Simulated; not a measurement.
Results of a calculation; reference values are marked as such.
Sr I, configuration [Ar] 3d10 4s2 4p4 5s2 6s2 (not the ground configuration). Code: a radial shooting solver on a logarithmic mesh with Libxc functionals. Model: Dirac Kohn-Sham, BLYP, spin-unpolarised, spherical densities, point nucleus; open shells fill j = l - 1/2 first.

Unscreened Slater integrals over Kohn-Sham orbitals (eV). Large and small components are both included. Empty in this configuration: 5p1/2.

integral,value
"F0(6s1/2,6s1/2)",3.1390
"F0(6s1/2,5s1/2)",3.8878
"G0(6s1/2,5s1/2)",0.20075
"F0(6s1/2,4p3/2)",4.1430
"G1(6s1/2,4p3/2)",0.11435
"F0(6s1/2,4p1/2)",4.1470
"G1(6s1/2,4p1/2)",0.11191
"F0(6s1/2,5p1/2)",3.7951
"G1(6s1/2,5p1/2)",0.39395
"F0(5s1/2,5s1/2)",7.5097
"F0(5s1/2,4p3/2)",9.2886
"G1(5s1/2,4p3/2)",0.82099
"F0(5s1/2,4p1/2)",9.3131
"G1(5s1/2,4p1/2)",0.79317
"F0(5s1/2,5p1/2)",6.7869
"G1(5s1/2,5p1/2)",4.3754
"F0(4p3/2,4p3/2)",16.547
"F2(4p3/2,4p3/2)",8.7361
"F0(4p3/2,4p1/2)",16.701
"G2(4p3/2,4p1/2)",8.8064
"F0(4p3/2,5p1/2)",7.9684
"G2(4p3/2,5p1/2)",0.57604
"F0(4p1/2,4p1/2)",16.861
"F0(4p1/2,5p1/2)",7.9864
"G0(4p1/2,5p1/2)",0.44188
"F0(5p1/2,5p1/2)",6.2657

Cost: the calculation behind this took 0.11 s of wall time on one thread (processor not recorded).
